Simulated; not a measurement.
All-electron atom: Ca2+ in [Ar].

Calculated with a radial shooting solver on a logarithmic mesh with Libxc functionals: non-relativistic Kohn-Sham, SCAN, spin-polarised, spherical densities, point nucleus; meta-GGA in the generalised Kohn-Sham scheme.

Energy parts (eV):
part                      energy
total                 -18421.456
kinetic                18404.262
electron-nucleus      -43331.967
Hartree                 7480.190
exchange-correlation    -973.941

Orbitals (lengths in bohr, moments of r in powers of bohr):
orbital  occ.  eigenvalue (eV)     <r^2>
1s          2        -3961.249  0.008046
2s          2        -432.6762    0.1581
2p          6        -354.1963    0.1331
3s          2         -63.4319     1.548
3p          6         -43.7792     1.854

The highest occupied level is 3p at -43.779 eV. Summed over all electrons, <r^2> = 15.35 bohr^2, which gives a Langevin (diamagnetic) susceptibility term of -12.2 x 10^-6 cm^3/mol. Virial ratio -V/T = 2.00093. The electron density at the nucleus is 5318 e/bohr^3. For comparison, the ionisation energy in NIST's Atomic Spectra Database is 50.913 eV (measured). In exact Kohn-Sham theory the highest level is minus the ionisation energy, but local and semilocal functionals leave it too shallow, through self-interaction and a potential that decays too fast; potentials with the right tail come closer. The density falls to 0.001 e/bohr^3 at r = 2.97 bohr.

Empty levels of this run are not shown, since the potential may be unsettled where no density lies.

Cost: the calculation behind this took 0.19 s (wall time) on one thread (processor not recorded).
